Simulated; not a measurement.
A set of 12 reactions (group exchange), with CCSD(T)/CBS values in kJ/mol:

```tsv
reaction	ΔE
`CB[BH][GaH2]` + `C=COC` → `C=COBC` + `C[BH][GaH2]`	-199.0
`C[Se][SiH2]N` + `[CH3][AlH2]` → `[CH3][AlH][Se]C` + `N[SiH3]`	-54.9
`O[SiH](O)O[SiH2]F` + `C=CCBr` → `O[SiH2]O[SiH2]F` + `O/C=C\CBr`	187.1
`[SiH3][GeH]([SiH3])[Cl]` + CH₄ → `[CH3][GeH]([SiH3])[Cl]` + SiH₄	31.1
`O=C(O)[Se][GaH2]` + `C[SiH2]F` → `O=C(O)C[SiH2]F` + `[GaH2][SeH]`	-6.5
`OCC[SiH3]` + `FBF` → `FB(F)C[SiH3]` + CH₃OH	-53.8
`[CH3][Sc]([NH2])[OH]` + CH₄ → `[CH3][Sc]([CH3])[NH2]` + H₂O	201.8
`CBC[SiH2]F` + `CC[O][GaH][F]` → `CC[O][Ga]([CH3])[F]` + `BC[SiH2]F`	7.0
`Cc1cccc2cccc(C)c12` + `B1C=N1` → `CC1=NB1` + `Cc1cccc2ccccc12`	-49.5
`O[C]1([GaH2])C=N1` + `OB(Cl)CF` → `FC[B](Cl)[GaH2]` + `OC1(O)C=N1`	161.8
`[CH3][Sc]([NH2])[OH]` + CH₄ → `[CH3][Sc]([CH3])[OH]` + NH₃	127.7
`N[Si](O)(S)Cl` + CH₄ → `C[Si](N)(S)Cl` + H₂O	101.6
```

Calculated with an electronic-structure code (gas phase, PBE0-D4/def2-TZVP geometries, no zero-point term in ΔE). CCSD(T)/CBS is the MP2 limit (def2-TZVPP, def2-QZVPP) plus CCSD(T) − MP2 in def2-TZVPP, frozen cores. This one scheme is used for every species. DFT in def2-TZVPP. B3LYP here is the variant with VWN-RPA as its local correlation; programs differ in this. For Br, Ga, Ge, Sc, Se outer-core shells are correlated without core-valence functions, which leaves a few kJ/mol of doubt a bond. Scalar relativity is left out up to krypton. One conformer a species, not always the lowest. Close contacts that the SMILES don't draw, and that count in the energies: Ga···O 2.18 Å in `O=C(O)[Se][GaH2]`.

Give the mean, mean absolute and largest difference (level minus CCSD(T)/CBS, kJ/mol) for: PBE-D4, B3LYP-D4, ωB97M-V, B2PLYP, PBE0, B3LYP, HF/def2-TZVPP, MP2/def2-TZVPP, CCSD(T)/def2-TZVPP, HF/def2-QZVPP, MP2/def2-QZVPP, SCS-MP2/def2-QZVPP, HF/CBS(def2), MP2/CBS(def2). (An estimate is asked.)

The calculation gave: 
```json
{"level": "PBE-D4", "mean": "0.2", "mean absolute": "9.1", "largest": "-26.5"}
{"level": "B3LYP-D4", "mean": "1.9", "mean absolute": "5.8", "largest": "-11.8"}
{"level": "ωB97M-V", "mean": "-0.2", "mean absolute": "3.5", "largest": "7.7"}
{"level": "B2PLYP", "mean": "1.8", "mean absolute": "4.8", "largest": "12.4"}
{"level": "PBE0", "mean": "-1.9", "mean absolute": "6.8", "largest": "-18.1"}
{"level": "B3LYP", "mean": "0.4", "mean absolute": "6.9", "largest": "-13.8"}
{"level": "HF/def2-TZVPP", "mean": "-2.2", "mean absolute": "9.7", "largest": "-25.4"}
{"level": "MP2/def2-TZVPP", "mean": "2.4", "mean absolute": "4.6", "largest": "10.9"}
{"level": "CCSD(T)/def2-TZVPP", "mean": "0.6", "mean absolute": "2.3", "largest": "5.7"}
{"level": "HF/def2-QZVPP", "mean": "-2.1", "mean absolute": "9.5", "largest": "-25.3"}
{"level": "MP2/def2-QZVPP", "mean": "2.1", "mean absolute": "4.0", "largest": "11.8"}
{"level": "SCS-MP2/def2-QZVPP", "mean": "1.6", "mean absolute": "3.7", "largest": "8.5"}
{"level": "HF/CBS(def2)", "mean": "-2.1", "mean absolute": "9.5", "largest": "-25.2"}
{"level": "MP2/CBS(def2)", "mean": "1.8", "mean absolute": "3.7", "largest": "11.6"}
```

The largest T1 diagnostic in the set is 0.015, for `O=C(O)[Se][GaH2]` (customary mark 0.02).

CCSD(T)/CBS is a level of theory with its own doubt, and the functionals carry their triple-zeta basis error, so these figures describe this set and don't rank the functionals.

Wall-clock times of runs on species here (3 to 24 atoms): PBE-D4/def2-TZVPP single point (43 runs), 0.25 to 8 s each on 2 to 4 threads, plus one NVIDIA H100 GPU for 3 of the runs; B3LYP-D4/def2-TZVPP single point (43 runs), 0.25 to 9.5 s each on 2 to 4 threads, plus one NVIDIA H100 GPU for 3 of the runs; wB97M-V/def2-TZVPP single point (43 runs), 0.55 to 21 s each on 2 to 4 threads, plus one NVIDIA H100 GPU for 3 of the runs; MP2/def2-QZVPP single point (33 runs), 6 to 51 s each on 2 to 4 threads, plus one NVIDIA H100 GPU for 3 of the runs; CCSD(T)/def2-QZVPP single point (10 runs), 1.4 s to 6.2 min each on 2 to 4 threads, plus one NVIDIA H100 GPU for one of the runs; CCSD(T)/def2-TZVPP single point (43 runs), 0.3 s to 16 min each on 2 to 4 threads, plus one NVIDIA H100 GPU for 5 of the runs. They ran on various AMD EPYC, Arm Neoverse and Intel Xeon processors (where recorded). Some hosts and some GPUs were shared, and the program was a development build.
